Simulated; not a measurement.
Tb, 65 electrons, occupied as [Xe] 4f9 6s2. All-electron calculation, Dirac Kohn-Sham, PBEsol, spin-unpolarised, spherical densities, finite nucleus; open shells fill j = l - 1/2 first; Fermi nuclear charge, rms radius 5.06 fm. Program: a radial shooting solver on a logarithmic mesh with Libxc functionals.

Unscreened Slater integrals over Kohn-Sham orbitals (hartree). Large and small components are both included. Empty in this configuration: 5d3/2.

integral,value
"F0(4f7/2,4f7/2)",1.0373
"F2(4f7/2,4f7/2)",0.47423
"F4(4f7/2,4f7/2)",0.29419
"F6(4f7/2,4f7/2)",0.21074
"F0(4f7/2,4f5/2)",1.0480
"F2(4f7/2,4f5/2)",0.47992
"F4(4f7/2,4f5/2)",0.29786
"G2(4f7/2,4f5/2)",0.47885
"G4(4f7/2,4f5/2)",0.29723
"G6(4f7/2,4f5/2)",0.21297
"F0(4f7/2,6s1/2)",0.28416
"G3(4f7/2,6s1/2)",0.010325
"F0(4f7/2,5p3/2)",0.66663
"F2(4f7/2,5p3/2)",0.22995
"G2(4f7/2,5p3/2)",0.12910
"G4(4f7/2,5p3/2)",0.096819
"F0(4f7/2,5d3/2)",0.38316
"F2(4f7/2,5d3/2)",0.080677
"G3(4f7/2,5d3/2)",0.032991
"G5(4f7/2,5d3/2)",0.024017
"F0(4f5/2,4f5/2)",1.0588
"F2(4f5/2,4f5/2)",0.48580
"F4(4f5/2,4f5/2)",0.30166
"F0(4f5/2,6s1/2)",0.28455
"G3(4f5/2,6s1/2)",0.0097969
"F0(4f5/2,5p3/2)",0.66996
"F2(4f5/2,5p3/2)",0.22852
"G2(4f5/2,5p3/2)",0.12600
"G4(4f5/2,5p3/2)",0.094912
"F0(4f5/2,5d3/2)",0.38406
"F2(4f5/2,5d3/2)",0.079191
"G1(4f5/2,5d3/2)",0.044239
"G3(4f5/2,5d3/2)",0.031593
"F0(6s1/2,6s1/2)",0.21772
"F0(6s1/2,5p3/2)",0.27387
"G1(6s1/2,5p3/2)",0.020100
"F0(6s1/2,5d3/2)",0.23733
"G2(6s1/2,5d3/2)",0.088712
"F0(5p3/2,5p3/2)",0.56095
"F2(5p3/2,5p3/2)",0.30009
"F0(5p3/2,5d3/2)",0.35978
"F2(5p3/2,5d3/2)",0.14634
"G1(5p3/2,5d3/2)",0.16088
"G3(5p3/2,5d3/2)",0.096819
"F0(5d3/2,5d3/2)",0.27846
"F2(5d3/2,5d3/2)",0.13010

Run time: the run behind this took 0.25 s (wall time) on one thread (processor not recorded).
